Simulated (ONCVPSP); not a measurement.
## Hardness and transferability of assorted potentials

Generated with ld1.x 7.5 (TM, RRKJ, ultrasoft, PAW), atompaw 4.2 or ONCVPSP 4.0.1. The cutoff is in Ry: for ld1.x and atompaw files where the sum of valence levels is converged to 10 mRy in a Bessel basis, for ONCV files where the hardest occupied wave has 1 mHa per electron of residual kinetic energy. The error is the largest all-electron minus pseudo excitation energy over each file’s own four to seven test configurations (ionisations up to +4, promotions, holes and added fractions of an electron), all of which were solved. The labels leave out finer settings (local radius, basis sizes, second energies), which also bear on the numbers. Spin-polarised tests are not counted. The rows are a selection from randomly drawn settings: files with unsolved tests, undetermined cutoffs or missed reference levels are left out.

A true bound ghost makes a file unfit for plane-wave use even where its test errors are small: the radial tests pick states by their node count and pass the ghost by.

| element | potential | cutoff (Ry) | largest error (meV) | bound ghosts |
| --- | --- | --- | --- | --- |
| Cr | ONCV, PBE, scalar-relativistic, rc 2.65/1.30/1.10 (spd), local d, core correction yes, reference 3p6 3d5 4s0.5, qcut 2.6/11.7/7.3, projectors 3/2/0 | 286 | +7.6 | s |
| Zn | ONCV, PBE, scalar-relativistic, rc 1.30/1.00/1.50 (spd), local smoothed, core correction yes, reference 3s2 3p6 3d10 4s2, qcut 7.4/14.5/8.7, projectors 2/1/1 | 94 | -82 | none |
| Se | ONCV, PBE, scalar-relativistic, rc 0.85/1.05/1.20 (spd), local smoothed, core correction yes, reference 3s2 3p6 3d10 4s1.5 4p4.5, qcut 12.7/12.6/14.6, projectors 2/3/3 | 164 | -220 | none |
| Br | ONCV, PBE, scalar-relativistic, rc 1.30/1.50/1.20 (spd), local smoothed, core correction no, reference 4s1 4p6, qcut 5.3/6.5/8.4, projectors 2/2/1 | 26 | -25 | p, d |
| Sb | ONCV, PBEsol, fully relativistic, rc 1.20/1.45/1.40 (spd), local smoothed, core correction yes, reference 4s2 4p6 4d10 5s2 5p3, qcut 6.7/10.5/12.9, projectors 2/2/2 | 196 | +7.2 | none |
| At | ONCV, PBEsol, scalar-relativistic, rc 1.55/2.10/2.30 (spd), local smoothed, core correction yes, reference 6s2 6p5, qcut 3.4/4.4/4.6, projectors 2/3/1 | 81 | -895 | p |

Task: Fill in the row for Zn: ONCV, LDA (Perdew-Zunger), scalar-relativistic, rc 0.95/0.75/0.95 (spd), local smoothed, core correction yes, reference 3s2 3p6 3d10 4s2, qcut 13.8/13/16.2, projectors 3/1/2.

Result: cutoff 210 Ry, largest error -6.1 meV, bound ghosts: none.

Task: Fill in the row for Yb: ONCV, PBE, scalar-relativistic, rc 1.90/2.70/2.65 (spd), local smoothed, core correction yes, reference 5s2 5p6 5d1 6s1.5 6p0.5, qcut 6.1/4.3/6.5, projectors 2/2/2.

Result: cutoff 26 Ry, largest error -36 meV, bound ghosts: p.

Task: Fill in the row for Ir: ONCV, PBE, fully relativistic, rc 1.50/1.45/2.00 (spd), local smoothed, core correction yes, reference 5s2 5p6 5d7 6s2, qcut 7.9/11.3/9.4, projectors 2/2/2.

Result: cutoff 77 Ry, largest error +3.2 meV, bound ghosts: none.

Time and hardware: 9 timed runs behind this needed 2.2 to 10 s of wall time each (median 5.1 s), on one thread (processor not recorded).
